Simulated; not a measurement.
Reactions of C2H8N2 (`CNNC`).

Calculated with an electronic-structure code (gas phase, PBE0-D4/def2-TZVP geometries, no zero-point term in ΔE). CBS: MP2 limit from def2 TZ/QZ plus the TZ coupled-cluster correction, frozen cores. This one scheme is used for every species. Functionals use def2-TZVPP. Elements past krypton have def2 core potentials. For Sn outer-core shells are correlated without core-valence functions, which leaves a few kJ/mol of doubt a bond. Each species was taken in one conformer, which may not be the lowest.

| reaction | r2SCAN-D4 (kJ/mol) | HF/CBS(def2) (kJ/mol) | B2PLYP (kJ/mol) | ωB97X-V (kJ/mol) |
| --- | --- | --- | --- | --- |
| `CNNC` + `[F][Sn][SH]` → `C[S][Sn][F]` + `CNN` | -12 | -7 | -13 | -9 |
| `CNNC` + `BB(C)O` → `BB(C)OC` + `CNN` | 24 | 16 | 21 | 22 |
| `CNNC` + `OB([SiH3])Cl` → `COB([SiH3])Cl` + `CNN` | 25 | 18 | 22 | 24 |
| `CNNC` + `COCO` → `COCOC` + `CNN` | 15 | 8 | 14 | 14 |

**Question.** Give the CCSD(T)/CBS values in the same order. (Estimate.)

**Answer.** The program gave: -14, 24, 24, 16 kJ/mol.

Largest T1 diagnostic: 0.016, for `[F][Sn][SH]`.

Wall times of runs on species here: PBE0-D4/def2-TZVP vibrational analysis (7 runs), 10 s to 2.3 min each. They ran on 2 to 4 threads of various AMD EPYC, Arm Neoverse and Intel Xeon processors (where recorded). Some shared hosts; development build.
